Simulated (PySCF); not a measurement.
Bonds: Pt1-C2 1.935 Å, Pt1-C4 1.933 Å, Pt1-C6 1.934 Å, Pt1-C8 2.001 Å, C2-S3 1.544 Å, C4-S5 1.545 Å, C6-S7 1.544 Å, C8-O9 1.138 Å.

Geometry: PBE0-D3(BJ)/def2-SVP; GIAO shifts from PySCF, gas phase, scalar relativity only through the core potential, averaged over equivalent atoms.

At KT2/pcSseg-1 (def2-TZVP on Pt) (197 basis functions, 2.3 min wall time (110 s CPU) on 1 thread of an Intel Xeon, shared host):
```tsv
atoms	δ (ppm)
C2/C4/C6	300.8
C8	184.6
S3/S5/S7	389.1
O9	409.7
```

δ = σ(ref) − σ, references computed at the same level: 13C (σ = 183.22 ppm) vs TMS; 33S (σ = 518.69 ppm) against CS2; 17O (σ = 330.66 ppm) against H2O.

What do these become at PBE0/pcSseg-1 (def2-TZVP on Pt)?

Answers


```json
{"atoms": "C2/C4/C6", "δ at PBE0/pcSseg-1 (def2-TZVP on Pt)": "341.8", "change": "+41.0"}
{"atoms": "C8", "δ at PBE0/pcSseg-1 (def2-TZVP on Pt)": "203.9", "change": "+19.3"}
{"atoms": "S3/S5/S7", "δ at PBE0/pcSseg-1 (def2-TZVP on Pt)": "428.2", "change": "+39.1"}
{"atoms": "O9", "δ at PBE0/pcSseg-1 (def2-TZVP on Pt)": "430.3", "change": "+20.6"}
```

References, each an isolated molecule treated in the same way: 13C (σref 184.41) against TMS; 33S (σref 495.66) against CS2; 17O (σref 334.56) vs H2O.

The largest change is at C2/C4/C6 (carbon bonded to Pt, S). Cost: 197 basis functions, 2.6 min wall time (120 s CPU) on 1 thread of an Intel Xeon, shared host.

Pt is described by an effective core potential, so it has no shielding of its own here; spin–orbit effects on the atoms bonded to it, which can be large, are absent, and the values of these neighbours are rough. Unscaled 17O shifts of doubly bonded oxygen tend to come out too high, by tens of ppm or more. Experimental scales use liquid or dissolved standards, which lie at an offset from isolated H2O (liquid H2O: subtract about 36 ppm).
